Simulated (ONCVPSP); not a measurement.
Scattering properties, ONCV potential for boron

| Property | Result |
| --- | --- |
| Element | B |
| Generator | ONCVPSP 4.0.1 |
| Type | optimised norm-conserving Vanderbilt (ONCV) |
| Functional | Wu-Cohen |
| Relativity | scalar-relativistic |
| Frozen core | [He] |
| Valence charge | 3 |
| Reference configuration | 2s2 (charge +1) |
| Partial waves | 2s: rc 1.05 bohr, ncon 3, nbas 7, qcut 5.1 1/bohr, 2 projectors, debl 1.4 Ha; p scattering state at 0.37 Ha: rc 0.90 bohr, ncon 4, nbas 9, qcut 9.4 1/bohr, 2 projectors, debl 3.4 Ha; d scattering state at 0.14 Ha: rc 0.85 bohr, ncon 3, nbas 6, qcut 11.4 1/bohr, 2 projectors, debl 1.4 Ha |
| Local potential | polynomial inside 0.70 bohr (lpopt 3, dvloc0 -1 Ha) |
| Core correction | polynomial model core, fcfact 0.7 |

The phase is arctan(r·R′/R) of the radial function R(r), unwrapped; energies in Ha, scanned from -2 to 5 Ha. A pole is an energy at which the radial function vanishes at the test radius. The pseudo phase is shifted by a multiple of π to meet the all-electron one at the reference energy, and phase errors are pseudo minus all-electron; the curves can meet again beyond the range given. Levels narrower than the energy grid can be missing from the lists of poles.

Q: For each channel, where are the poles, and over which energies does the pseudopotential scatter like the atom?

A:

| channel | radius (bohr) | reference energy (Ha) | poles, all-electron | poles, pseudo | unbroken range about the reference energy with phases within 0.05 rad | phase error 1 Ha above the reference energy (rad) |
| --- | --- | --- | --- | --- | --- | --- |
| s | 1.06 | -0.71 | none | none | the whole range | +0.000 |
| p | 0.91 | 0.37 | none | none | the whole range | +0.000 |
| d | 0.86 | 0.14 | none | none | the whole range | -0.000 |

Phases in the s channel:

```csv
E (Ha),all-electron,pseudo
-1.98,0.554,0.552
-1.62,0.393,0.392
-1.26,0.198,0.198
-0.90,-0.025,-0.025
-0.54,-0.259,-0.259
-0.18,-0.481,-0.481
0.18,-0.674,-0.673
0.54,-0.832,-0.832
0.90,-0.959,-0.959
1.26,-1.060,-1.060
1.62,-1.142,-1.142
1.98,-1.208,-1.210
2.34,-1.264,-1.266
2.70,-1.310,-1.314
3.06,-1.350,-1.356
3.42,-1.384,-1.394
3.78,-1.415,-1.429
4.14,-1.442,-1.462
4.50,-1.466,-1.495
4.86,-1.488,-1.530
```

The ONCVPSP run behind this took 3.2 s on one thread (processor not recorded).
